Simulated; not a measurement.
Reaction (formal exchange of groups at the In–H bond): `[SH][InH2]` + `CC(O)CO` → `C[CH](O)[InH][SH]` + CH₃OH

Isolated molecules relaxed with PBE0-D4/def2-TZVP; ΔE leaves out vibrations. CCSD(T)/CBS adds triple-zeta CCSD(T) − MP2 to the extrapolated MP2 energy (def2 sets, frozen cores). This one scheme is used for every species. DFT in def2-TZVPP. def2 core potentials past Kr. For In outer-core shells are correlated without core-valence functions, which leaves a few kJ/mol of doubt a bond. One conformer a species, not always the lowest.

```csv
level,ΔE (kJ/mol)
ωB97X-V,40.4
ωB97M-V,38.7
PBE,23.8
r2SCAN,31.7
PBE0,34.5
HF/def2-TZVPP,55.4
MP2/def2-TZVPP,28.4
SCS-MP2/def2-QZVPP,28.9
```

(1) What does CCSD(T)/CBS give? (An estimate is asked.)

Largest T1 diagnostic among the species: 0.014.

Answers

(1) The program gave: +28.7 kJ/mol. The listed levels differ from it by 11.7, 10.0, -4.9, 3.0, 5.8, 26.7, -0.3, 0.2 kJ/mol.

From PBE to PBE0 (25 % exact exchange), in def2-TZVPP and without D4, ΔE moves by +10.7 kJ/mol. In def2-TZVPP, CCSD(T) changes the Hartree–Fock value by −21.8 kJ/mol (the triples alone add −3.9 kJ/mol) and MP2 changes it by −27.1 kJ/mol.

CCSD(T)/CBS has its own doubt, a few kJ/mol and more with outer-core shells, so smaller differences from it don't rank the levels.

Wall-clock times of runs on species here: CCSD(T)/def2-QZVPP single point (2 runs), 2.8 to 87 s each. They ran on 2 threads (processor not recorded), plus one NVIDIA H100 GPU for one of the runs. Some shared GPUs; development build.
